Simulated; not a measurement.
Cu(C2H4)(SiH3) (C₂H₇CuSi), relaxed as a singlet with RKS PBE0-D4/def2-SVP, starting from the GFN2-xTB geometry. Force threshold 0.02 eV/Å.

The relaxation made no stability test and no search for a lower SCF solution.

Start:

```xyz
11

Cu    0.021    0.213    0.622
C    -0.651   -1.507    1.266
C    -0.527   -1.511   -0.120
H     0.080   -2.052    1.864
H    -1.646   -1.435    1.707
H    -1.375   -1.338   -0.760
H     0.330   -1.948   -0.605
Si    0.768    1.973   -0.730
H     1.199    3.159    0.059
H    -0.150    2.632   -1.690
H     1.950    1.814   -1.611
```

Estimate the energy that the relaxation releases and the steps that it takes.

9.5 kcal/mol, in 10 steps; 17 s on 4 threads of Arm Neoverse V1 on a shared host. The force fell under the threshold at step 8, but the optimiser went on. No frequencies were taken in this run, so the end may be a saddle point.

Does the start keep its bonding?

By distances, no bond broke or formed. The bond that changes most is Cu1–C3, from 1.96 to 2.13 Å (atoms count from 1).

Predict the relaxed structure.


```
atom   x (Å)   y (Å)   z (Å)
 Cu1   0.040   0.105  -0.037
  C2  -0.638  -1.482   1.217
  C3  -0.671  -1.905  -0.073
  H4   0.227  -1.676   1.860
  H5  -1.522  -1.054   1.701
  H6  -1.583  -1.835  -0.676
  H7   0.166  -2.456  -0.516
 Si8   0.834   2.158  -0.734
  H9   1.155   3.104   0.397
 H10  -0.117   2.940  -1.605
 H11   2.110   2.101  -1.534
```
Bond lengths: 2 × C–Cu 2.13 Å; 1 × Cu–Si 2.31 Å; 1 × C–C 1.36 Å; 4 × C–H 1.10 Å; 3 × H–Si 1.51 Å.
